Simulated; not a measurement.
Starting geometry of a relaxation: Pb2Br2, start arrangement: trans-bent.

```xyz
4

Pb     0.0000     0.0000    -1.4600
Pb     0.0000     0.0000     1.4600
Br    -2.3142     0.0000    -2.7900
Br     2.3142     0.0000     2.7900
```
Charge 0, spin multiplicity 1.

Task: Describe the outcome of relaxing it with PBE0-D3(BJ)/def2-TZVP with def2 ECPs, restricted.

Result: After 5 energy evaluations the energy has fallen by 6.93 kJ/mol and the network of the start is kept, and the end is a trans-bent chain Br–Pb–Pb–Br. The end point (C2h): first-order saddle, 44i cm⁻¹ (smaller imaginary values count as noise). The lowest imaginary mode moves mainly Br4, Br3. The symmetry of the start probably held the run here.
Displaced along the imaginary mode, the structure relaxes by a further 184.5 kJ/mol and now the atoms rearrange to a network that is three-dimensional, 5 bonds (2 Br with 2 neighbours, 2 Pb with 3 neighbours). Newly counted as bonds: Pb1–Br4 (4.82 → 2.85 Å), Pb2–Br3 (4.82 → 2.85 Å). The end point (C2v): minimum.

Final geometry:
Bonds (Å): Pb1–Pb2 2.980, Pb1–Br3 2.845, Pb1–Br4 2.846, Pb2–Br3 2.846, Pb2–Br4 2.845; angles (°): Pb2–Pb1–Br3 58.4, Pb2–Pb1–Br4 58.4, Br3–Pb1–Br4 82.2, Pb1–Pb2–Br3 58.4, Pb1–Pb2–Br4 58.4, Br3–Pb2–Br4 82.2, Pb1–Br3–Pb2 63.1, Pb1–Br4–Pb2 63.1.

Spin–orbit coupling is left out, which matters for heavy atoms. Bonds are judged by distance (1.2 times the sum of covalent radii, 1.32 for bridging hydrogen, 1.5 where pieces are held stiffly; atoms across a flat four-ring of two O, N, S or halogen bridges, and doubly bridged s-block atoms, are not joined).

The first relaxation and Hessian took roughly 4 core-minutes.
